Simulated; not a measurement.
Reactions of C3H3F2N (`FCC1=C(F)N1`).

Program: an electronic-structure code. Geometries: PBE0-D4/def2-TZVP. ΔE: electronic, gas phase. CBS: MP2 limit from def2 TZ/QZ plus the TZ coupled-cluster correction, frozen cores. This one scheme is used for every species, atoms too. Functionals use def2-TZVPP. B3LYP here is the variant with VWN-RPA as its local correlation; programs differ in this. No spin–orbit coupling; open shells (•) take unrestricted orbitals. Spin–orbit coupling would lower the free atoms: a little for C, F. Bonds to Ge are less sure, by a few kJ/mol each and by 10 to 20 or more in all where they break to atoms, as the def2 sets lack core-valence functions. Scalar relativity is left out up to krypton. One conformer a species, not always the lowest.

| reaction | PBE-D4 (eV) | B3LYP-D4 (eV) |
| --- | --- | --- |
| `FCC1=C(F)N1` → `FC1=CN1` + `[CH]F` | 4.21 | 4.00 |
| `FCC1=C(F)N1` + `[NH2][GeH2][OH]` → `[OH][GeH2][NH]CF` + `FC1=CN1` | 0.05 | 0.01 |
| `FCC1=C(F)N1` → `[CH2]` (triplet) + `FC1=C(F)N1` | 5.10 | 5.02 |
| `FCC1=C(F)N1` → `N=C1[C@@H](F)[C@@H]1F` | -1.27 | -1.35 |
| `FCC1=C(F)N1` + H–F → `FC1=C(F)N1` + `CF` | 1.04 | 1.04 |
| `FCC1=C(F)N1` + `N=C=O` → `O=C=NCF` + `FC1=CN1` | 0.39 | 0.34 |
| `FCC1=C(F)N1` → `FCC1(F)C=N1` | -1.58 | -1.71 |
| `FCC1=C(F)N1` + H₂ → `FC1=CN1` + `CF` | -0.24 | -0.35 |
| `FCC1=C(F)N1` → `NC=C=C(F)F` | -2.07 | -2.20 |
| `FCC1=C(F)N1` → 3 C• + 2 F• + 3 H• + N• | 38.81 | 36.67 |

Task: Give the CCSD(T)/CBS values in the same order. (Estimate.)

Result: The calculation gave: 3.92, -0.02, 5.05, -1.34, 1.13, 0.31, -1.84, -0.41, -2.03, 36.45 eV.

Largest T1 diagnostic: 0.018, for `N=C=O`.

Wall-clock times of runs on species here (2 to 11 atoms): PBE-D4/def2-TZVPP single point (15 runs), 0.1 to 3.2 s each; B3LYP-D4/def2-TZVPP single point (15 runs), 0.1 to 5.5 s each; PBE0-D4/def2-TZVP vibrational analysis (11 runs), 0.15 s to 3.1 min each; CCSD(T)/def2-TZVPP single point (15 runs), 0.1 s to 5.4 min each. They ran on 2 to 4 threads of various AMD EPYC and Arm Neoverse processors (where recorded). Some hosts were shared, and the program was a development build.
